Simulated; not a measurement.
Saddle point of CH₈FNSi, singlet (SiNH₄F ([NH2][SiH2][F]) + CH₄ → CH₇NSi ([CH3][SiH2][NH2]) + HF; bonds formed: Si1–C7, F2–H6; bonds broken: Si1–F2, H6–C7), PBE0-D4/def2-TZVP structure:

| atom | x (Å) | y (Å) | z (Å) |
| --- | --- | --- | --- |
| Si1 | -0.7022 | 0.0123 | 0.2517 |
| F2 | 0.1662 | -1.7283 | -0.1800 |
| H3 | -1.9077 | -0.5634 | -0.3822 |
| H4 | -1.0071 | 1.4773 | 0.3465 |
| N5 | -0.2199 | -0.2722 | 1.8489 |
| H6 | 0.5428 | -0.7669 | -0.7996 |
| C7 | 0.6872 | 0.4727 | -1.2592 |
| H8 | 0.1099 | -1.1620 | 2.1784 |
| H9 | -0.2866 | 0.4389 | 2.5544 |
| H10 | 1.2898 | 1.2037 | -0.7236 |
| H11 | 1.3671 | -0.0761 | -1.9284 |
| H12 | -0.0393 | 0.9640 | -1.9069 |

Energies are electronic, without zero-point energy. Barriers and step energies count from the start structure reached by relaxing down the imaginary mode; all methods use the PBE0-D4 structures, on which another method's saddle can fall below an end. Program: an electronic-structure code. Basis: def2-TZVPP, with def2-QZVPP for the basis limit. Cores are frozen in the correlated methods. B3LYP uses VWN-RPA correlation. Extrapolation: Hartree–Fock as exp(−7.88 √X), correlation as X^−2.97.

| method | barrier (eV) | step energy (eV) |
| --- | --- | --- |
| SPW92 | 2.148 | 0.889 |
| PBE-D4 | 2.569 | 1.046 |
| BLYP-D4 | 2.879 | 1.204 |
| r2SCAN-D4 | 2.775 | 1.211 |
| B97M-V | 3.005 | 1.319 |
| PBE0-D4 | ? | 1.098 |
| B3LYP-D4 | 3.017 | 1.242 |
| r2SCAN0-D4 | 2.906 | 1.217 |
| BHLYP-D4 | 3.265 | 1.331 |
| CAM-B3LYP-D4 | 3.032 | 1.274 |
| wB97X-V | ? | 1.233 |
| wB97M-V | 2.912 | 1.235 |
| B2PLYP | 3.076 | 1.288 |
| PBE-QIDH | 2.935 | 1.176 |
| RPA on PBE | 3.046 | 1.258 |
| HF | 3.936 | 1.589 |
| MP2 | ? | 1.225 |
| CCSD | 3.191 | 1.284 |
| CCSD(T) | 3.051 | 1.236 |

**Question.** Fill in the withheld barriers. (An estimate is asked for; the value comes from the calculation.)

**Answer.** By the calculation: MP2 2.978; PBE0-D4 2.774; wB97X-V 2.967 eV. Each is the energy of the saddle less that of the start structure, by the same method.

For comparison, the barrier by CCSD(T) at an estimated basis limit (MP2 extrapolated from triple and quadruple zeta, plus CCSD(T) − MP2 in triple zeta) is 3.042 eV.

The T1 diagnostic stays at or below 0.012.

Labels in which every atom is bracketed show which atoms are joined, not bond orders.

For scale, one of the runs: CCSD(T)/def2-TZVPP, 247 basis functions, launched by `dft run in.yaml --threads 4 --pin off --events-out ev --progress --plain --max-ram 9574MiB`. The run took 2.6 min on 4 CPU threads of an Arm Neoverse V1 (shared host), with 5.2 GiB of host memory at its peak.
